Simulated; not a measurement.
Values are calculated unless marked as measured or tabulated.
Pr14+, configuration [Kr] 4d(3/2: 4, 5/2: 5) (the NIST ground configuration). Code: a radial shooting solver on a logarithmic mesh with Libxc functionals. Model: Dirac Kohn-Sham, relativistic LDA (MacDonald-Vosko exchange, VWN5 correlation), spin-unpolarised, spherical densities, finite nucleus; Fermi nuclear charge, rms radius 4.8919 fm.

Unscreened Slater integrals over Kohn-Sham orbitals (cm^-1). Large and small components are both included.

\begin{tabular}{lr}
integral & value \\ \hline
F0(4d5/2,4d5/2) & 288780 \\
F2(4d5/2,4d5/2) & 147980 \\
F4(4d5/2,4d5/2) & 99716 \\
F0(4d5/2,4d3/2) & 290400 \\
F2(4d5/2,4d3/2) & 148690 \\
G2(4d5/2,4d3/2) & 148430 \\
G4(4d5/2,4d3/2) & 100030 \\
F0(4d5/2,4p3/2) & 296190 \\
F2(4d5/2,4p3/2) & 152910 \\
G1(4d5/2,4p3/2) & 193600 \\
G3(4d5/2,4p3/2) & 122090 \\
F0(4d5/2,4p1/2) & 301480 \\
G3(4d5/2,4p1/2) & 123330 \\
F0(4d3/2,4d3/2) & 292050 \\
F2(4d3/2,4d3/2) & 149470 \\
F0(4d3/2,4p3/2) & 297940 \\
F2(4d3/2,4p3/2) & 153800 \\
G1(4d3/2,4p3/2) & 194240 \\
G3(4d3/2,4p3/2) & 122620 \\
F0(4d3/2,4p1/2) & 303360 \\
G1(4d3/2,4p1/2) & 198150 \\
F0(4p3/2,4p3/2) & 304620 \\
F2(4p3/2,4p3/2) & 160030 \\
F0(4p3/2,4p1/2) & 310360 \\
G2(4p3/2,4p1/2) & 161720 \\
F0(4p1/2,4p1/2) & 316580 \\
\end{tabular}

The run behind this needed 0.11 s (wall time) on one thread (processor not recorded).
